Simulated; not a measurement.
Compare A (`BC[SiH2]CF`) with its isomer B (`BC(F)C[SiH3]`).

Program: an electronic-structure code. Geometries: PBE0-D4/def2-TZVP. ΔE: electronic, gas phase. CCSD(T)/CBS is the MP2 limit (def2-TZVPP, def2-QZVPP) plus CCSD(T) − MP2 in def2-TZVPP, frozen cores. Functionals use def2-TZVPP. B3LYP here is the variant with VWN-RPA as its local correlation; programs differ in this. Each species was taken in one conformer, which may not be the lowest.

**Question.** Which isomer does CCSD(T)/CBS put lower? Give the gap. (Best estimate.)

**Answer.** The calculation gave: A, by 9.6 kcal/mol.

**Question.** Give E(B) − E(A) in kcal/mol with PBE-D4, r2SCAN-D4, LDA (SPW92), B3LYP-D4, B3LYP, HF/def2-TZVPP, B2PLYP. (An estimate is asked.)

**Answer.** Computed: PBE-D4 9.8, r2SCAN-D4 9.7, LDA (SPW92) 7.5, B3LYP-D4 9.9, B3LYP 10.3, HF/def2-TZVPP 10.1, B2PLYP 9.9. None reverses the order clearly.

**Question.** Does the order hold for the free energy at 298.15 K (harmonic terms from PBE0-D4)? (Estimate.)

**Answer.** The program gave: Yes: G(B) − G(A) = +9.1 kcal/mol, for one conformer each. Modes under 60 cm⁻¹, often nearly free rotors, make the harmonic entropy too high.

Largest T1 diagnostic: 0.012.

At CCSD(T), def2-SVP lies −3.9 kcal/mol from the extrapolated value and def2-TZVPP −0.4 kcal/mol. Leaving LDA and LC-ωPBE aside and taking each functional with its dispersion term where it has one, the values, not all of them listed here, spread over 0.8 kcal/mol, from ωB97X-V to B97M-V. LDA lies −2.5 kcal/mol from PBE without D4.

Wall times of runs on species here (13 atoms): PBE-D4/def2-TZVPP single point (2 runs), 2.8 to 4.8 s each; r2SCAN-D4/def2-TZVPP single point (2 runs), 5.5 to 10 s each; B97M-V/def2-TZVPP single point (2 runs), 10 to 19 s each; CCSD(T)/def2-TZVPP single point (2 runs), 3.5 to 6.1 min each. They ran on 4 threads of Arm Neoverse V2 (where recorded). Some hosts were shared, so the times are rough. The program was a development build.
